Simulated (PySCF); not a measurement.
A species of formula C4H6Te has this rotational fingerprint, computed with PBE0-D3(BJ)/def2-SVP geometry optimisation, gas phase, def2 core potentials past Kr (PySCF):

| Quantity | Value |
| --- | --- |
| Rotational constants | A = 8643, B = 1226, C = 1081 MHz |
| Dipole components | \|μa\| = 2.39 D, \|μb\| = 0.11 D, \|μc\| = 0.01 D |
| Inertial defect | -3.13 u·Å² |
| κ | -0.96 |

Task: Which candidate fits, each taken in the one conformer that was computed?
A. `[CH2:1]=[C:2]([CH3:3])[CH:4]=[Te:5]` with C1–C2–C4–Te5 180°
B. `[CH2:1]=[CH:2][CH2:3][CH:4]=[Te:5]` with C1–C2–C3–C4 -123°, C2–C3–C4–Te5 3°
C. `C=C[Te]C=C` (Te(vinyl)2)

Result: A. It is C=C(C)C=[Te], a near-prolate asymmetric top. The candidates at the same level (rigid rotor, commonest isotopes):

```
      SMILES  A (MHz)  B (MHz)  C (MHz)  μa (D)  μb (D)  μc (D)  Δ (u·Å²)  point group                        rotor
  C=CCC=[Te]     7165     1217     1076    1.59    1.10    0.01    -16.31           C1  near-prolate asymmetric top
C=C(C)C=[Te]     8643     1226     1081    2.39    0.11    0.01     -3.13            –  near-prolate asymmetric top
  C=C[Te]C=C     6786     1682     1350    0.01    0.56    0.03     -0.50      near Cs               asymmetric top
```

`C=CCC=[Te]` has A 17 % too low; `C=C[Te]C=C` has B 37 % too high. No structure here is proved a minimum.

Cost: 3 timed runs behind this (PBE0-D3(BJ)/def2-SVP geometry optimisation; inputs of 11 atoms) took 22 to 82 s of wall time each, on one thread of various AMD EPYC, Arm Neoverse and Intel Xeon processors. The hosts were shared with other jobs, which can slow a run.
